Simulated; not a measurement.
Start from `Cl[SiH2]B1CN1` and change one atom or group to get `[SiH3]B1CN1`.

PBE0-D4/def2-TZVP geometries, multiplicity 1. Each molecule was computed in one conformer, which needn't be the lowest.

```json
{"property": "HOMO–LUMO gap (B3LYP/def2-TZVPP) / eV", "`Cl[SiH2]B1CN1`": "6.44"}
{"property": "LUMO energy (ωB97M-V/def2-TZVPP) / eV", "`Cl[SiH2]B1CN1`": "0.86"}
{"property": "HOMO–LUMO gap (PBE0/def2-TZVPP) / eV", "`Cl[SiH2]B1CN1`": "6.83"}
{"property": "size of the dipole moment (ωB97M-V/def2-TZVPP) / D", "`Cl[SiH2]B1CN1`": "2.69"}
{"property": "HOMO energy (PBE/def2-TZVPP) / eV", "`Cl[SiH2]B1CN1`": "-6.67"}
{"property": "HOMO–LUMO gap (PBE/def2-TZVPP) / eV", "`Cl[SiH2]B1CN1`": "4.70"}
```

Problem. What does the change do to each property? (Estimate.)

Solution. Computed: 
```
                                          property  `[SiH3]B1CN1`  shift
             HOMO–LUMO gap (B3LYP/def2-TZVPP) / eV           6.73   0.29
             LUMO energy (ωB97M-V/def2-TZVPP) / eV           1.33   0.47
              HOMO–LUMO gap (PBE0/def2-TZVPP) / eV           7.13   0.30
size of the dipole moment (ωB97M-V/def2-TZVPP) / D           1.52  -1.17
                 HOMO energy (PBE/def2-TZVPP) / eV          -6.52   0.15
               HOMO–LUMO gap (PBE/def2-TZVPP) / eV           4.99   0.29
```

With PBE0 the HOMO rises by 0.17 eV and the LUMO rises by 0.47 eV, so the gap widens by about 0.30 eV. PBE moves the HOMO by 0.15 eV and ωB97M-V by 0.15 eV. Dipoles are sizes alone; their direction can turn.

B3LYP here is the variant with VWN-RPA as its local correlation; programs differ in this.

Positive LUMOs are unbound, so they and the gaps depend on the basis.

Wall-clock times of runs on species here (10 atoms): PBE0-D4/def2-TZVPP single point (2 runs), 3.1 to 3.3 s each; B97M-V/def2-TZVPP single point (2 runs), 11 to 12 s each; wB97M-V/def2-TZVPP single point (2 runs), 12 to 14 s each; PBE0-D4/def2-TZVP relaxation (2 runs), 21 to 24 s each; PBE0-D4/def2-TZVP vibrational analysis (2 runs), 2.3 to 2.4 min each. They ran on 2 to 4 threads of Arm Neoverse V1 (where recorded). Some hosts were shared with other jobs. The program was a development build.
